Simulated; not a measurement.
`C=[CH][Al]([CH3])[CH3]` + `C1OC[Se]1` → `CC1OC[Se]1` + `C=[CH][AlH][CH3]`  (formal exchange of groups at a C–Al bond)

Program: an electronic-structure code. Geometries: PBE0-D4/def2-TZVP. ΔE: electronic, gas phase. CBS: MP2 limit from def2 TZ/QZ plus the TZ coupled-cluster correction, frozen cores. DFT in def2-TZVPP. B3LYP here is the variant with VWN-RPA as its local correlation; programs differ in this. HSE06 is defined as in plane-wave codes. For Se outer-core shells are correlated without core-valence functions, which leaves a few kJ/mol of doubt a bond. Scalar relativity is left out up to krypton. Each species was taken in one conformer, which may not be the lowest.

```
             level  ΔE (kJ/mol)  difference from CCSD(T)/CBS
       LDA (SPW92)         12.3                         -5.7
            PBE-D4         19.0                          1.0
         revPBE-D4         15.9                         -2.1
           BLYP-D4         18.2                          0.2
         r2SCAN-D4         19.8                          1.8
            B97M-V          9.6                         -8.4
           PBE0-D4         19.0                          1.0
          B3LYP-D4         18.8                          0.8
        r2SCANh-D4         19.9                          1.9
        r2SCAN0-D4         19.9                          1.9
          HSE06-D4         19.3                          1.3
          BHLYP-D4         18.1                          0.1
      CAM-B3LYP-D4         18.0                          0.0
           ωB97X-V         17.1                         -0.9
           ωB97M-V         20.2                          2.2
            B2PLYP         19.8                          1.8
            revPBE         23.8                          5.8
              BLYP         23.2                          5.2
            r2SCAN         20.2                          2.2
              PBE0         20.6                          2.6
             B3LYP         22.2                          4.2
           r2SCANh         20.2                          2.2
           r2SCAN0         20.2                          2.2
             HSE06         20.7                          2.7
         CAM-B3LYP         19.5                          1.5
           LC-ωPBE         21.7                          3.7
RPA@PBE/def2-TZVPP         15.5                         -2.5
       HF/def2-SVP          9.3                         -8.7
     CCSD/def2-SVP          4.4                        -13.6
  CCSD(T)/def2-SVP          2.7                        -15.3
     HF/def2-TZVPP         16.2                         -1.8
    MP2/def2-TZVPP         16.4                         -1.6
   CCSD/def2-TZVPP         18.0                          0.0
CCSD(T)/def2-TZVPP         17.4                         -0.6
     HF/def2-QZVPP         16.5                         -1.5
    MP2/def2-QZVPP         16.8                         -1.2
SCS-MP2/def2-QZVPP         16.2                         -1.8
      HF/CBS(def2)         16.6                         -1.4
     MP2/CBS(def2)         17.0                         -1.0
    CCSD/CBS(def2)         18.6                          0.6
       CCSD(T)/CBS         18.0                            0
```

Largest T1 diagnostic among the species: 0.011.

The D4 term adds −3.3 kJ/mol with B3LYP and −1.6 kJ/mol with PBE0; it sums over pairs of atoms, weighted by their polarisabilities, and B3LYP, whose exchange is more repulsive, gets the larger term. From BLYP to BHLYP (50 % exact exchange), in def2-TZVPP and without D4, ΔE moves by −3.2 kJ/mol.

CCSD(T)/CBS has its own doubt, a few kJ/mol and more with outer-core shells, so smaller differences from it don't rank the levels.

Wall-clock times of runs on species here (8 to 14 atoms): revPBE-D4/def2-TZVPP single point (4 runs), 1.1 to 2.9 s each; BHLYP-D4/def2-TZVPP single point (4 runs), 1.8 to 4.3 s each; r2SCANh-D4/def2-TZVPP single point (4 runs), 2.5 to 8 s each; B3LYP-D4/def2-TZVPP single point (4 runs), 3.2 to 6.5 s each; wB97M-V/def2-TZVPP single point (4 runs), 7 to 15 s each; PBE0-D4/def2-TZVP vibrational analysis (4 runs), 85 s to 2.9 min each. They ran on 2 to 4 threads of Arm Neoverse V2 (where recorded). Some hosts were shared, so the times are rough. The program was a development build.
